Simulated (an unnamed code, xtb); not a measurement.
**Relaxing a trial structure of CH4F2GaN**

The starting geometry of this gas-phase singlet was built from a drawn formula by distance geometry; its bonds are those of `FC(F)[NH][GaH2]`.

| atom | x (Å) | y (Å) | z (Å) |
| --- | --- | --- | --- |
| C | 0.7587 | 1.3427 | -0.5479 |
| F | -0.3120 | 2.1804 | -0.4606 |
| F | 1.7928 | 1.7634 | 0.2876 |
| Ga | -0.9955 | -0.9139 | -1.1339 |
| N | 0.3378 | -0.0028 | -0.1907 |
| H | 1.2443 | 1.3424 | -1.5863 |
| H | 0.1013 | 0.0580 | 0.8445 |
| H | -2.1198 | -0.6136 | -2.1104 |
| H | -1.5583 | -1.9376 | -0.1636 |

Task: Predict what becomes of its bonds when it is optimised with r2SCAN-D4/def2-SVP.

Result: It keeps its bonds, and is `FC(F)[NH][GaH2]`.

The energy falls by 1.01 eV over 15 steps:

```json
{"step": "1", "E − E(last) (eV)": "1.008"}
{"step": "3", "E − E(last) (eV)": "0.167"}
{"step": "4", "E − E(last) (eV)": "0.099"}
{"step": "6", "E − E(last) (eV)": "0.055"}
{"step": "7", "E − E(last) (eV)": "0.042"}
{"step": "9", "E − E(last) (eV)": "0.022"}
{"step": "10", "E − E(last) (eV)": "0.005"}
{"step": "12", "E − E(last) (eV)": "0.001"}
{"step": "13", "E − E(last) (eV)": "0.000"}
{"step": "15", "E − E(last) (eV)": "0.000"}
```

Final geometry (Å):

```
atom    x (Å)    y (Å)    z (Å)
   C   0.5876   1.3598  -0.5543
   F   0.1501   2.5140   0.0389
   F   1.9348   1.3281  -0.3113
  Ga  -1.0598  -0.9861  -0.9555
   N  -0.0551   0.2368  -0.0289
   H   0.4309   1.4461  -1.6444
   H   0.0921   0.1553   0.9772
   H  -1.1737  -0.6988  -2.4767
   H  -1.6579  -2.1363  -0.1064
```

From the same start GFN2-xTB ends elsewhere, differing in C1–F2 (2.90 against 1.37 Å here), F2–Ga4 (1.75 against 3.83 Å here).

No frequencies were run, so the end isn't proven a minimum. Run with the unnamed code, 35 s on 2 threads of Arm Neoverse V2, on a shared host.
